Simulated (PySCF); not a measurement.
Molecule: 1-chloro-2-fluorobenzene, C6H4ClF.

Atom-mapped SMILES (the numbers label the heavy atoms): `[F:1][c:2]1[cH:3][cH:4][cH:5][cH:6][c:7]1[Cl:8]`. Each H is labelled by its parent atom.

Geometry PBE0-D3(BJ)/def2-SVP throughout; GIAO in PySCF 2.14.0 with density-fitted response routines, gas phase, one conformer, non-relativistic; equivalent atoms averaged; functional PBE0.

For orientation, pcSseg-0 gives these shifts δ (against CFCl3, TMS, HCl at the same level): F1 -104.8, C6 141.6, C5 134.1, C3 128.7, Cl8 157.8, H(C6) 7.34, H(C4) 7.29, H(C5) 7.15, H(C3) 7.06 ppm.

A run gave: F1 -118.9, C6 127.5, C5 120.5, C3 114.8, Cl8 119.3, H(C6) 7.34, H(C4) 7.28, H(C5) 7.17, H(C3) 7.04 ppm (shifts δ (against CFCl3, TMS, HCl at the same level)).

Question: Which basis set was used in that run?
A. 6-31G*
B. def2-TZVP
C. pcSseg-1
D. 6-31G
E. IGLO-III

Answer: D. Cl8 tells them apart best: 6-31G gives 119.3, def2-TZVP gives 194.0, 6-31G* gives 130.4, pcSseg-1 gives 183.1, IGLO-III gives 194.6 ppm.

Wall times with 12 atoms in the input: PBE0/pcSseg-0 NMR shielding, 6.9 s; PBE0/6-31G NMR shielding, 11 s; PBE0/6-31G* NMR shielding, 12 s; PBE0/pcSseg-1 NMR shielding, 15 s; PBE0/def2-TZVP NMR shielding, 42 s; PBE0/IGLO-III NMR shielding, 53 s. They ran on one thread (processor not recorded). This isn't a like-for-like benchmark.
